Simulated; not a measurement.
The numbers below are computed, except where a source is named.
All-electron atom: Gd52+ in [Ne] 3s2 (the NIST ground configuration).

Level of theory: Dirac Kohn-Sham, BLYP, spin-unpolarised, spherical densities, point nucleus (a radial shooting solver on a logarithmic mesh with Libxc functionals).

Energy parts (eV):
| part | energy |
|---|---|
| total | -228978.92 |
| kinetic | 254834.36 |
| electron-nucleus | -502150.27 |
| Hartree | 21677.89 |
| exchange-correlation | -3340.90 |

Orbitals (lengths in bohr, moments of r in powers of bohr):
| orbital | occ. | eigenvalue (eV) | <1/r> |
|---|---|---|---|
| 1s1/2 | 2 | -53972.67 | 71.71 |
| 2s1/2 | 2 | -11949.91 | 17.39 |
| 2p1/2 | 2 | -11590.09 | 17.32 |
| 2p3/2 | 4 | -10869.34 | 15.33 |
| 3s1/2 | 2 | -4883.822 | 7.096 |

The highest occupied level is 3s1/2 at -4883.8 eV. Summed over all electrons, <r^2> = 0.1784 bohr^2, which gives a Langevin (diamagnetic) susceptibility term of -0.141 x 10^-6 cm^3/mol. For comparison, the ionisation energy in NIST's Atomic Spectra Database is 4914 eV (theoretical). In exact Kohn-Sham theory the highest level is minus the ionisation energy, but local and semilocal functionals leave it too shallow, through self-interaction and a potential that decays too fast; potentials with the right tail come closer.

Time and hardware: the run behind this needed 0.04 s of wall time on one thread of Intel Xeon Platinum 8375C. The host was shared with other jobs, which can slow a run.
